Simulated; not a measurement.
Kinetic energies: the exact non-interacting value of the Kohn-Sham orbitals and orbital-free approximations, as 100 (|E| - |E exact|)/|E exact|, negative where the magnitude is too small. Species: Ca+ [Ar] 4s1; Ga+ [Ar] 3d10 4s2; Cd [Kr] 4d10 5s2; Cn [Rn] 5f14 6d10 7s2; Si4+ [Ne]. All-electron calculation, non-relativistic Kohn-Sham, PBE, spin-polarised, spherical densities, point nucleus. Program: a radial shooting solver on a logarithmic mesh with Libxc functionals. Every spin shell is full or empty, so the densities are truly spherical. Functionals are evaluated on that one density, not self-consistently.

functional,Ca+,Ga+,Cd,Cn,Si4+
exact (hartree),676.466,1923.07,5464.79,40936.4,285.073
Thomas-Fermi,-6.94,-6.26,-5.35,-4.13,-7.50
von Weizsacker,-43.31,-51.19,-57.89,-68.40,-35.76
TF + vW,+49.75,+42.55,+36.76,+27.46,+56.75
TF + vW/9,-0.64,-0.84,-0.67,-0.62,-0.36
TF + vW/5,+4.40,+3.50,+3.07,+2.19,+5.35
LC94,+0.09,-0.07,+0.08,+0.04,+0.27
APBEK,+0.20,+0.02,+0.13,+0.05,+0.39
revAPBEK,+0.52,+0.25,+0.32,+0.17,+0.79
Perdew 92,-0.63,-0.82,-0.66,-0.61,-0.34
Thakkar,-0.20,-0.53,-0.55,-0.86,+0.11
Pearson,-1.40,-1.24,-0.92,-0.74,-1.66
LKT,+27.96,+23.07,+19.49,+14.03,+33.14
PG1,+22.46,+18.26,+15.33,+10.90,+27.11
DePristo-Kress,+0.02,-0.16,-0.08,-0.20,+0.23
Ernzerhof,-0.11,-0.46,-0.39,-0.45,+0.47

Cost: 5 timed runs behind this took 0.11 to 0.4 s of wall time each (median 0.2 s), on one thread (processor not recorded).
